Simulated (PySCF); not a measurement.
Ligand exchange on a metal centre used in film growth or etching (W Cl-NH2). Gas-phase values, no solvent. One relaxed conformer stands for each flexible species; it need not be the lowest.

The charge on the central atom (Mulliken) from two functionals at the same geometries (r2SCAN-D4/def2-SVP), both in PySCF: PBE-D3(BJ)/def2-TZVP and TPSSh-D3(BJ)/def2-TZVP. 

```tsv
species	PBE-D3(BJ)/def2-TZVP (e)	TPSSh-D3(BJ)/def2-TZVP (e)
0 of 6 Cl replaced by NH2	0.88	1.08
2 of 6 Cl replaced by NH2	1.01	1.25
3 of 6 Cl replaced by NH2	1.03	1.29
4 of 6 Cl replaced by NH2 ([W(Cl)2(NH2)4])	0.98	1.26
```

Over these rows, drawn at random from the members with no instability flagged (it was tested for open shells, ions and some series alone), PBE minus TPSSh-D3(BJ): mean -0.24 e, from -0.28 e to -0.21 e.
